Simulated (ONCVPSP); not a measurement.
# PBE ONCV dataset for Bi, scalar-relativistic all-electron reference.

```
Element                 : Bi (Z = 83)
Generator               : ONCVPSP 4.0.1
Type                    : optimised norm-conserving Vanderbilt (ONCV)
Functional              : PBE
Relativity              : scalar-relativistic
Frozen core             : [Xe] 4f14
Valence charge          : 15
Reference configuration : 5d10 6s2 6p3
Partial waves           : 6s: rc 1.55 bohr, ncon 4, nbas 7, qcut 5.4 1/bohr, 1 projector; 6p: rc 2.45 bohr, ncon 4, nbas 8, qcut 3 1/bohr, 2 projectors, debl 2 Ha; 5d: rc 1.30 bohr, ncon 4, nbas 7, qcut 6.4 1/bohr, 2 projectors, debl 3.7 Ha
Local potential         : polynomial inside 1.15 bohr (lpopt 5, dvloc0 0 Ha)
Core correction         : Teter function, fcfact 6, rcfact 1.15
```

All-electron outer shells of the reference configuration (PBE, scalar-relativistic, ld1.x):

```tsv
shell	level (eV)	outermost node (bohr)	outermost maximum (bohr)
4f	-152.59	–	0.34
5p	-95.86	0.48	0.86
5d	-27.08	0.51	1.03
6s	-14.48	0.98	1.88
6p	-4.57	1.14	2.44
```

Question: Does the generator finish with these settings?

Answer: No. ONCVPSP 4.0.1 stopped with "optimize: ERROR ps0norm > uunorm, code will stop": the continuity conditions at rc already need more norm inside rc than the all-electron wave has, so norm conservation cannot be met. It happened in the s channel.

The ONCVPSP run behind this lasted 0.26 s of wall time on one thread (processor not recorded).
